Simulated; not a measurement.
Someone proposes this structure and relaxes it. H2S2Si2, drawn as [Si]=[Si](S)S.

```xyz
6

Si    -1.1183     1.9767    -0.9359
S     -1.4427    -1.1213     0.8982
S      1.8357     0.6093     0.6359
Si    -0.2613     0.5235     0.1883
H     -1.1757    -1.8751    -0.2597
H      2.1623    -0.1130    -0.5267
```
Charge 0, spin multiplicity 1.

Question: What does the optimisation end at, by PBE/def2-TZVP, restricted?

Answer: After 7 energy evaluations the energy has fallen by 35.86 kJ/mol and the intended bonds are there. The end point (Cs): first-order saddle, 83i cm⁻¹. The lowest imaginary mode moves mainly H6, H5, Si1. The symmetry of the start probably held the run here.
Displaced along the imaginary mode, the structure relaxes by a further 50.1 kJ/mol and now it rearranges. Newly counted as bonds: Si1–S3 (3.75 → 2.44 Å). The end point (C1): minimum.

Final geometry:
Bond lengths (Å): Si1–S3 2.436, Si1–Si4 2.189, S2–Si4 2.137, S2–H5 1.358, S3–Si4 2.287, S3–H6 1.364; angles (°): S3–Si1–Si4 59.0, Si4–S2–H5 96.0, Si1–S3–Si4 55.1, Si1–S3–H6 105.0, Si4–S3–H6 102.6, Si1–Si4–S2 153.8, Si1–Si4–S3 65.9, S2–Si4–S3 115.3.

Another start of this set ends 268.9 kJ/mol lower at this level (bonds 2 H–Si, 4 S–Si; C2v). Bonds are judged by distance (1.2 times the sum of covalent radii, 1.32 for bridging hydrogen, 1.5 where pieces are held stiffly; atoms across a flat four-ring of two O, N, S or halogen bridges, and doubly bridged s-block atoms, are not joined).
